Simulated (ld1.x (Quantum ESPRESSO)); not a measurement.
# How hard is this Am (Z = 95) TM potential?

ld1.x (Quantum ESPRESSO) 7.5 input, shortened:

```
&input
   title='Am', zed=95., rel=1, dft='PBE', iswitch=3,
   config='[Rn] 5f6.5 6d0.5 7s2 7p0'
 /
 &inputp
   pseudotype=2, tm=.true., lloc=1,
   nlcc=.false.
 /
4
6S  1  0   2.00   0.00  1.65  1.65  0.0
6D  3  2   0.50   0.00  3.05  3.05  0.0
5F  4  3   6.50   0.00  0.95  0.95  0.0
6P  2  1   6.00   0.00  1.70  1.70  0.0
 &test
   configts(1)='5f6.5 6s2 6p6 6d0.5 7s2 7p0'
 /
```

Occupied shells without a wave of their own: 7s. They enter only through the test configuration that unscreens the potential.

The pseudo-atom Hamiltonian at the reference potential is diagonalised in spherical Bessel functions j_l(qr) that vanish at 20 bohr, with q² up to the cutoff. All-electron valence levels (Ry): 6s -3.8542, 7s -0.3081, 6d -0.1214, 5f -0.3119, 6p -1.7729, 7p -0.0771.

Q: How do the lowest levels (Ry) of each channel move with the cutoff, and are there ghosts?

A:

| cutoff (Ry) | s #1 | s #2 | d #1 | d #2 | f #1 | f #2 | p #1 | p #2 | Σ f·Δε (mRy) |
| --- | --- | --- | --- | --- | --- | --- | --- | --- | --- |
| 8 | -3.2841 | -0.2526 | -0.1136 | 0.0518 | 0.0939 | 0.2039 | -1.6481 | -0.0703 | 4653.7 |
| 21 | -3.8076 | -0.3088 | -0.1214 | 0.0510 | 0.0938 | 0.2034 | -1.7434 | -0.0755 | 2918.8 |
| 50 | -3.8499 | -0.3139 | -0.1214 | 0.0510 | 0.0937 | 0.2018 | -1.7713 | -0.0775 | 2655.4 |
| 90 | -3.8539 | -0.3145 | -0.1214 | 0.0510 | -0.0838 | 0.0945 | -1.7730 | -0.0776 | 1482.6 |
| 180 | -3.8544 | -0.3145 | -0.1214 | 0.0510 | -0.3071 | 0.0942 | -1.7731 | -0.0776 | 29.5 |
| 350 | -3.8544 | -0.3145 | -0.1214 | 0.0510 | -0.3116 | 0.0942 | -1.7731 | -0.0776 | 0.1 |
| 400 | -3.8544 | -0.3145 | -0.1214 | 0.0510 | -0.3116 | 0.0942 | -1.7731 | -0.0776 | 0.0 |

Result: no extra level below or beside the all-electron valence levels (s, d, f, p tested); 10 mRy is reached at 200 Ry and 1 mRy at 260 Ry.

1 of 7 tests not solved or not reliable.

Cost: the run behind this needed 2.5 s of wall time on one thread (processor not recorded).
